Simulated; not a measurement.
**Energy profile**

The step: CH₇NSi ([CH3][NH][SiH3]) + H₂O → SiH₄O ([OH][SiH3]) + CH₅N ([CH3][NH2]); bonds formed: Si1–O8, N2–H7; bonds broken: Si1–N2, H7–O8 (atoms numbered as in the saddle structure below).

Si1  (-0.160, 0.229, 1.237)
N2  (0.125, -0.568, -0.428)
C3  (-0.805, -0.196, -1.490)
H4  (-0.558, 1.656, 1.181)
H5  (0.568, -0.338, 2.405)
H6  (-1.521, -0.415, 1.465)
H7  (1.194, 0.028, -0.295)
O8  (1.664, 0.855, 0.529)
H9  (0.191, -1.577, -0.344)
H10  (-0.752, 0.883, -1.645)
H11  (-1.834, -0.454, -1.227)
H12  (-0.542, -0.690, -2.427)
H13  (2.430, 0.587, 1.039)
(Å)

Electronic energies by CCSD(T) at an estimated basis limit (MP2 extrapolated from triple and quadruple zeta, plus CCSD(T) − MP2 in triple zeta), on PBE0-D4/def2-TZVP structures; CH$_{9}$NOSi, singlet; no counterpoise correction. Basis: def2-TZVPP and def2-QZVPP; cores frozen in the correlated methods. Extrapolation: Hartree–Fock as exp(−7.88 √X), correlation as X^−2.97.

(1) Give the profile in eV, counted from the separated reactants. (Judge from chemistry; the value comes from the calculation.)

The T1 diagnostic stays at or below 0.011.

Results:

(1) Computed:
```csv
point,eV
"separated: CH$_{7}$NSi (linked as [CH3][NH][SiH3]; Si1, N2, C3, H4, H5, H6, H9, H10, H11, H12; singlet) + H$_{2}$O (H7, O8, H13; singlet)",0.000
start structure,-0.238
saddle,0.828
end structure,-0.629
"separated: SiH$_{4}$O (linked as [OH][SiH3]; Si1, H4, H5, H6, O8, H13; singlet) + CH$_{5}$N (linked as [CH3][NH2]; N2, C3, H7, H9, H10, H11, H12; singlet)",-0.390
```

The step is the kind of ligand exchange by which a precursor binds to a hydroxyl group, or is hydrolysed, in atomic layer deposition of oxides.

For scale, one of the runs: CCSD(T)/def2-TZVPP, 261 basis functions, launched by `dft run in.yaml --threads 4 --pin off --events-out ev --progress --plain --max-ram 9574MiB`. The run took 3.1 min on 4 CPU threads of an Intel Xeon (shared host), with 6.3 GiB of host memory at its peak.
